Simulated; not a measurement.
One change: `C[S][Zn][Cl]` becomes `C[S][Zn][SH]`.

PBE0-D4/def2-TZVP geometries, multiplicity 1. Each molecule was computed in one conformer, which needn't be the lowest.

Scalar relativity is left out up to krypton.

| property | `C[S][Zn][Cl]` |
| --- | --- |
| LUMO energy (B3LYP/def2-TZVPP) / eV | -1.45 |
| HOMO energy (PBE0/def2-TZVPP) / eV | -7.08 |
| HOMO energy (ωB97M-V/def2-TZVPP) / eV | -9.26 |
| HOMO–LUMO gap (ωB97M-V/def2-TZVPP) / eV | 9.78 |
| size of the dipole moment (B3LYP/def2-TZVPP) / D | 2.14 |
| HOMO energy (PBE/def2-TZVPP) / eV | -5.91 |

(1) What does the change do to each property? (Best estimate.)

Results:

(1) Computed: 
```
                                        property  `C[S][Zn][SH]`  shift
             LUMO energy (B3LYP/def2-TZVPP) / eV           -1.14   0.31
              HOMO energy (PBE0/def2-TZVPP) / eV           -6.89   0.19
           HOMO energy (ωB97M-V/def2-TZVPP) / eV           -9.07   0.19
         HOMO–LUMO gap (ωB97M-V/def2-TZVPP) / eV            9.79   0.01
size of the dipole moment (B3LYP/def2-TZVPP) / D            1.61  -0.53
               HOMO energy (PBE/def2-TZVPP) / eV           -5.73   0.18
```

With PBE0 the HOMO rises by 0.19 eV and the LUMO rises by 0.29 eV, so the gap widens by about 0.10 eV. PBE moves the HOMO by 0.18 eV and ωB97M-V by 0.19 eV. The zero-point energy changes by 20.4 kJ/mol with +3 modes. Dipoles are sizes alone; their direction can turn.

B3LYP here is the variant with VWN-RPA as its local correlation; programs differ in this.

Positive LUMOs are unbound, so they and the gaps depend on the basis.

Wall-clock times of runs on species here (7 to 8 atoms): PBE0-D4/def2-TZVPP single point (2 runs), 2 to 2.9 s each; B97M-V/def2-TZVPP single point (2 runs), 4.2 to 8.5 s each; wB97M-V/def2-TZVPP single point (2 runs), 6 to 10 s each; PBE0-D4/def2-TZVP relaxation (2 runs), 20 to 59 s each; PBE0-D4/def2-TZVP vibrational analysis (2 runs), 54 to 87 s each. They ran on 4 threads of Intel Xeon 6975P-C (where recorded). Some hosts were shared, so the times are rough. The program was a development build.
